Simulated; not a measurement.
Program: an electronic-structure code.

Input:

```yaml
accuracy: low
crystal:
  lattice:
    - [6.049589, 0.0, 0.0]
    - [0.0, 6.049589, 0.0]
    - [0.0, 0.0, 6.049589]
  atoms:
    - { symbol: O, position: [0.44418731, 0.33096172, 0.12010855] }
    - { symbol: H, position: [0.58653653, 0.38381192, 0.04465047] }
    - { symbol: H, position: [0.48227308, 0.20975041, 0.20777185] }
    - { symbol: O, position: [1.02320782, 0.90089139, 0.63417831] }
    - { symbol: H, position: [0.92690063, 0.98744048, 0.71906553] }
    - { symbol: H, position: [0.94487244, 0.89057505, 0.49237115] }
    - { symbol: O, position: [0.31100958, 0.83808705, 0.15326521] }
    - { symbol: H, position: [0.13862175, 0.86971554, 0.1206272] }
    - { symbol: H, position: [0.30447574, 0.659622, 0.13618529] }
    - { symbol: O, position: [0.86739701, 0.61482143, 0.34687311] }
    - { symbol: H, position: [0.74045334, 0.49374082, 0.32957991] }
    - { symbol: H, position: [0.97183911, 0.56358849, 0.45978665] }
    - { symbol: O, position: [0.6294194, 0.54248162, 0.74234957] }
    - { symbol: H, position: [0.49092148, 0.57132102, 0.66875767] }
    - { symbol: H, position: [0.67966462, 0.69587889, 0.74302958] }
    - { symbol: O, position: [0.48619588, 0.00118059, 0.49328468] }
    - { symbol: H, position: [0.35687952, 0.10122602, 0.48868484] }
    - { symbol: H, position: [0.41034412, -0.08073122, 0.37819344] }
    - { symbol: C, position: [0.10987874, 0.28112001, 0.91538502] }
    - { symbol: O, position: [-0.00273731, 0.18330022, 1.01894766] }
    - { symbol: O, position: [0.20120309, 0.35846453, 0.76672655] }
basis:
  ecutwfc: 420.0
kpoints:
  mp_grid: { grid: [1, 1, 1] }
hamiltonian:
  xc: pbe
scf:
  occupations: { method: fermi_dirac, width: 0.05 }
  lower_state_search: "off"
  max_iter: 64
md:
  timestep: 0.5
  n_steps: 25
  ensemble: nvt_langevin
  initial_velocities: maxwell_boltzmann
  seed: 119678
```

Launched with:

```bash
$ dft run input.yaml --threads 1 --pin off --max-ram 3072MiB --backend cpu --events-out ev --progress --plain --runs-dir out
```

**Question.** Does this input run?

**Answer.** The program refused the input.

```
Error: invalid value for `md.temperature`: is required — the nvt_* ensembles, npt_langevin and the maxwell_boltzmann velocity draw need a target temperature in K
```

Time and hardware: the PBE dynamics run behind this (21 atoms in its input) lasted 0.03 s of wall time on one thread of Intel Xeon Platinum 8488C (Sapphire Rapids). The host was shared, so the time is rough. The program was a development build.
